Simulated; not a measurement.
Reactions of `C[BH][AlH][OH]`.

Calculated with an electronic-structure code (gas phase, PBE0-D4/def2-TZVP geometries, no zero-point term in ΔE). CCSD(T)/CBS adds triple-zeta CCSD(T) − MP2 to the extrapolated MP2 energy (def2 sets, frozen cores). This one scheme is used for every species. Functionals use def2-TZVPP. Elements past krypton have def2 core potentials. For Sb, Se, Sn outer-core shells are correlated without core-valence functions, which leaves a few kJ/mol of doubt a bond. Scalar relativity is left out up to krypton. One conformer a species, not always the lowest.

| reaction | PBE-D4 (kcal/mol) | PBE0-D4 (kcal/mol) | HF/CBS(def2) (kcal/mol) | CCSD/CBS(def2) (kcal/mol) |
| --- | --- | --- | --- | --- |
| `C[BH][AlH][OH]` + CH₃NH₂ → `C[NH][AlH][OH]` + `BC` | -26.7 | -27.5 | -31.7 | -30.0 |
| `C[BH][AlH][OH]` + `C[SiH2]N` → `CBN[SiH2]C` + `[OH][AlH2]` | -40.1 | -40.5 | -40.9 | -41.0 |
| `C[BH][AlH][OH]` + `BC#C` → `C#CBBC` + `[OH][AlH2]` | -7.9 | -7.5 | -6.5 | -6.6 |
| `C[BH][AlH][OH]` + `N[SiH]1C=N1` → `CB[Si]1(N)C=N1` + `[OH][AlH2]` | -10.4 | -8.0 | -2.7 | -5.4 |
| `C[BH][AlH][OH]` + `C[CH]([AlH2])CO` → `C[BH][AlH][AlH2]` + `CC(O)CO` | 36.8 | 37.6 | 40.3 | 42.4 |
| `C[BH][AlH][OH]` + `[OH][SnH2][OH]` → `C[O][SnH2][OH]` + `[BH2][AlH][OH]` | 28.1 | 27.5 | 21.8 | 25.9 |
| `C[BH][AlH][OH]` + `CBC(C)C` → `CBBC` + `C[CH](C)[AlH][OH]` | -2.4 | -1.6 | -0.4 | -0.8 |
| `C[BH][AlH][OH]` + `S[CH2][SbH2]` → `CB[CH2][SbH2]` + `[OH][AlH][SH]` | -59.0 | -59.9 | -57.9 | -60.0 |
| `C[BH][AlH][OH]` + `NB(O)[SeH]` → `[OH][AlH][BH][SeH]` + `CB(N)O` | -17.7 | -16.8 | -12.7 | -16.4 |
| `C[BH][AlH][OH]` + `CO[SiH2]S` → `C[BH][AlH2]` + `OCO[SiH2]S` | 40.5 | 41.1 | 44.0 | 44.6 |

(1) Give the CCSD(T)/CBS values in the same order. (Best estimate.)

Largest T1 diagnostic: 0.018, for `CB[Si]1(N)C=N1`.

## Answers

(1) The calculation gave: -29.9, -41.5, -6.6, -6.6, 42.5, 26.4, -0.9, -60.7, -17.4, 44.2 kcal/mol.

Wall times of runs on species here (5 to 16 atoms): PBE-D4/def2-TZVPP single point (29 runs), 0.7 to 12 s each on 2 to 4 threads; PBE0-D4/def2-TZVP vibrational analysis (23 runs), 22 s to 7.4 min each on 2 to 4 threads, plus one NVIDIA H100 GPU for 2 of the runs. They ran on various AMD EPYC, Arm Neoverse and Intel Xeon processors (where recorded). Some hosts and some GPUs were shared with other jobs. The program was a development build.
